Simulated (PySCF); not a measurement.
**Heavy-atom effects in `[GeH3][GeH3]`, Ge$_{2}$H$_{6}$**

Molfile (atoms numbered from 1):
```
Ge2H6
     RDKit          3D

  8  7  0  0  0  0  0  0  0  0999 V2000
   -1.1725    0.1390    0.0004 Ge  0  0  0  0  0  4  0  0  0  0  0  0
    1.2331   -0.1237    0.0586 Ge  0  0  0  0  0  4  0  0  0  0  0  0
   -1.7946   -0.8191   -1.0318 H   0  0  0  0  0  0  0  0  0  0  0  0
   -1.5344    1.5840   -0.3904 H   0  0  0  0  0  0  0  0  0  0  0  0
   -1.7834   -0.1626    1.3811 H   0  0  0  0  0  0  0  0  0  0  0  0
    1.6160   -1.5642    0.4434 H   0  0  0  0  0  0  0  0  0  0  0  0
    1.8485    0.8395    1.0904 H   0  0  0  0  0  0  0  0  0  0  0  0
    1.8335    0.1905   -1.3243 H   0  0  0  0  0  0  0  0  0  0  0  0
  1  2  1  0
  1  3  1  0
  1  4  1  0
  1  5  1  0
  2  6  1  0
  2  7  1  0
  2  8  1  0
M  END
```

Level of theory for the GIAO shieldings: PBE0/pcJ-1 (dyall-v2z on Ge), isolated molecule, Gaussian nuclear model, structure from PBE0-D3(BJ)/def2-SVP (PySCF integrals, density fitting).

Equivalent atoms are averaged.

Isotropic shieldings, Schrödinger Hamiltonian:
```tsv
atoms	σ (ppm)
Ge1/Ge2	1674
H3/H4/H5/H6/H7/H8	27.61
```

(1) How do these values change with scalar relativity and with spin–orbit coupling?

(2) How much does spin–orbit coupling lower the total energy, and what happens to the HOMO–LUMO gap?

Answers

(1) 
```csv
atoms,place against the nearest atom past Zn,scalar change,spin change,"σ, full (ppm)"
Ge1/Ge2,itself,-3,+201,1872
H3/H4/H5/H6/H7/H8,bonded,-0.20,+0.34,27.75
```

Scalar change: spin-free X2C less non-relativistic. Spin change: spin–orbit X2C less spin-free X2C; at a heavy nucleus it also holds the spin-dependent field terms, which shield all compounds of the element alike (a few ppm at F already). At H3/H4/H5/H6/H7/H8 (bonded): shielded by 0.34 ppm, so its chemical shift falls against a spin-free estimate.

(2) With screened-nuclear spin–orbit coupling the energy falls by 2.3 eV, nearly all of it in the cores of the heavy atoms; the gap goes from 8.38 to 8.37 eV.

Timing: 3 timed runs behind this (PBE0/pcJ-1 Ge:dyall-v2z NMR shielding; inputs of 8 atoms) took 18 to 51 s of wall time each, on one thread of Intel Xeon 6975P-C. The hosts were shared, so the times are rough.
